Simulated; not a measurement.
The numbers below are computed, except where a source is named.
The cadmium ion Cd3+, configuration [Kr] 4d8.75 5d0.25 (fractional occupations, a model configuration). Code: a radial shooting solver on a logarithmic mesh with Libxc functionals. Model: scalar-relativistic Kohn-Sham, PBE, spin-polarised, spherical densities, point nucleus; open shells are filled with parallel spins first (spin-orbit coupling, left out, can overturn this in heavy ions).

Normalised radial functions P(r) = r R(r), r in bohr:

r,4p up,4d down
0.002549,0.0044,0.0000
0.003989,0.0097,0.0001
0.006194,0.0210,0.0003
0.009695,0.0452,0.0010
0.01517,0.0934,0.0033
0.02356,0.1773,0.0107
0.03688,0.3015,0.0330
0.05772,0.4121,0.0916
0.08962,0.3561,0.2144
0.1403,-0.0395,0.4019
0.2178,-0.5619,0.5104
0.3409,-0.4574,0.2606
0.5336,0.5374,-0.4084
0.8285,1.1771,-0.9481
1.297,0.7418,-0.8550
2.03,0.1756,-0.4007
3.151,0.0131,-0.0901
4.933,0.0002,-0.0060
7.659,0.0000,-0.0001
11.99,0.0000,0.0000

4p up: eigenvalue -105.10 eV, 2 radial nodes at r = 0.136, 0.430 bohr, <r> = 0.950 bohr, 90 % of the charge inside 1.40 bohr. 4d down: eigenvalue -47.358 eV, 1 radial node at r = 0.415 bohr, <r> = 1.19 bohr, 90 % of the charge inside 1.84 bohr.

Timing: the calculation behind this took 0.2 s on one thread (processor not recorded).
